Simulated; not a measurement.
Spin states of PbCl ([Cl][Pb]). Each multiplicity (2, 4) was relaxed separately, from its own PBE0/def2-TZVP with def2 ECPs geometry; that of the doublet:

```xyz
2

Pb    -0.6660    -0.7460    -0.7180
Cl     0.6660     0.7460     0.7180
```

Charge 0. Energies are electronic, without zero-point terms. Only these multiplicities were tried. The multiplicity alone is fixed; the spatial state is the one that the search reached.

Results with frozen-core CCSD(T)/def2-TZVP with def2 ECPs (unrestricted):

| state | ΔE (kcal/mol) | <S²> of the reference | point group | bonding | Hessian |
|---|---|---|---|---|---|
| doublet | 0.0 | 0.76 | C∞v | same bonds | minimum |
| quartet | 80.0 | 3.77 | C∞v | unit of Pb + Cl held by a long Pb···Cl bond of 3.33 Å | minimum |

- doublet: Bond lengths (Å): Pb1–Cl2 2.470.
- quartet: Shortest distance (Å): Pb1···Cl2 3.33.

Frozen orbitals beyond the core potentials: 9. Spin–orbit coupling is left out, which matters for heavy atoms.
quartet: Which piece holds the spin is not read from the run.
